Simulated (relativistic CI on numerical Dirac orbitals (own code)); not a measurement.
# What each ingredient does to the levels of Hs⁸⁵⁺

Base calculation: Dirac-Coulomb-Breit CI, orbitals from a KLI potential per configuration, a model potential for QED, unscaled Slater integrals.

Configuration list (outside the closed core [Ne]): 3s2 3p6 3d5, 3s2 3p5 3d6, 3s2 3p4 3d7, 3s 3p6 3d6, 3p6 3d7, 3s 3p5 3d7, 3s2 3p6 3d4 4s, 3s2 3p6 3d4 4p, 3s2 3p4 3d6 4s, 3s2 3p6 3d4 4d, 3s2 3p5 3d5 4s, 3s2 3p6 3d4 4f, 3s2 3p4 3d6 4p, 3s2 3p6 3d3 4s2, 3s2 3p5 3d5 4p, 3s2 3p6 3d3 4s 4p, 3s 3p5 3d6 4s, 3s2 3p6 3d3 4s 4d, 3s2 3p6 3d4 5s, 3s2 3p6 3d3 4p2, 3s2 3p5 3d4 4s2, 3s 3p6 3d5 4s, 3s2 3p6 3d4 5d, 3s2 3p6 3d4 5g, 3p6 3d6 4s, 3s2 3p4 3d5 4s2, 3s 3p6 3d4 4s2, 3s2 3p6 3d4 6s. Levels of other configurations are missing.

Variants: (1) P86 correlation estimate; (2) one mean potential for all configurations. Shifts of the energy above 3s2 3p6 3d5 2D_5/2, in eV, for the lowest level and the first level of each name with at least 55 % of one term (blank where a level changes its place among those of its configuration and J or its character, or is not in the variant):

```csv
Level,Base,Δ(1),Δ(2)
3s2 3p6 3d5 2D_5/2,0.00,0.00,0.00
3s2 3p6 3d5 2D_3/2,476.74,0.00,0.00
3s2 3p6 3d5 4G_9/2,830.19,0.00,0.00
3s2 3p6 3d5 2I_13/2,830.99,0.00,0.00
3s2 3p6 3d5 4D_1/2,843.44,0.00,0.00
3s2 3p6 3d5 4F_5/2,861.84,0.00,0.00
3s2 3p6 3d5 2P_3/2,912.91,0.00,-0.01
3s2 3p5 3d6 4H°_13/2,1342.10,+0.43,-0.90
3s2 3p5 3d6 4I°_15/2,1352.60,+0.43,-0.90
```

At this charge energies of transitions that change n are usually good to better than 1 %, and those within a shell (Δn = 0) to a few per cent.

Ionisation energy from the two ground configurations alone: base 12251.4 eV. The NIST ASD value (theoretical) is 12250 eV.

LS names give the leading component of a level, which can be under half, so a name can repeat, a term be missing and a line seem to break the LS rules.

Cost: 3 timed runs behind this needed 29 to 31 s of wall time each, on one thread (processor not recorded).
